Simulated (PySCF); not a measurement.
C₂H₉BFN, neutral, multiplicity 1. Atoms are numbered in the order given.

```xyz
14

B      0.0988    -0.1444     0.0000
F      1.4789     0.1535     0.0000
C     -0.4004    -0.8215     1.3736
H     -1.4981    -0.9344     1.4380
H      0.0231    -1.8370     1.4578
H     -0.0661    -0.2676     2.2709
C     -0.4004    -0.8215    -1.3736
H      0.0231    -1.8370    -1.4578
H     -1.4981    -0.9344    -1.4380
H     -0.0661    -0.2676    -2.2709
N     -0.5544     1.4269     0.0000
H     -1.5761     1.4226     0.0000
H     -0.2303     1.9324     0.8283
H     -0.2303     1.9324    -0.8283
```
Charge 0, spin multiplicity 1.

Geometry: B3LYP-D3(BJ)/def2-SVP.

These are TDA-B3LYP/def2-SVPD run with PySCF values and carry that method's errors.

Vertical excitations. The molecule is in vacuum. State labels are in the subgroup Cs.

Task: Estimate the UV-visible absorptions. (The exact figures need the calculation; the answer reports its results.)

Result: 
| state | symmetry | energy (eV) | λ (nm) | f | main pairs |
|---|---|---|---|---|---|
| S1 | A" | 5.84 | 212 | 0.016 | HOMO→LUMO 100 % |
| S2 | A' | 6.90 | 180 | 0.066 | HOMO−1→LUMO 98 % |
| S3 | A" | 7.48 | 166 | 0.007 | HOMO→LUMO+1 99 % |
| S4 | A' | 7.65 | 162 | 0.026 | HOMO→LUMO+2 97 % |
| S5 | A" | 7.71 | 161 | 0.053 | HOMO→LUMO+3 99 % |
| S6 | A" | 8.02 | 155 | 0.004 | HOMO−2→LUMO 99 % |
| S7 | A" | 8.38 | 148 | 0.000 | HOMO−3→LUMO 97 % |
| S8 | A' | 8.39 | 148 | 0.040 | HOMO→LUMO+4 96 % |
| S9 | A' | 8.44 | 147 | 0.023 | HOMO−4→LUMO 94 % |
| S10 | A" | 8.57 | 145 | 0.011 | HOMO→LUMO+5 91 % |
| T1 | A" | 5.79 | 214 | 0 | HOMO→LUMO 99 % |
| T2 | A' | 6.76 | 184 | 0 | HOMO−1→LUMO 98 % |
| T3 | A" | 7.38 | 168 | 0 | HOMO→LUMO+1 97 % |
| T4 | A' | 7.48 | 166 | 0 | HOMO→LUMO+2 98 % |
Triplets are in the Tamm–Dancoff approximation.
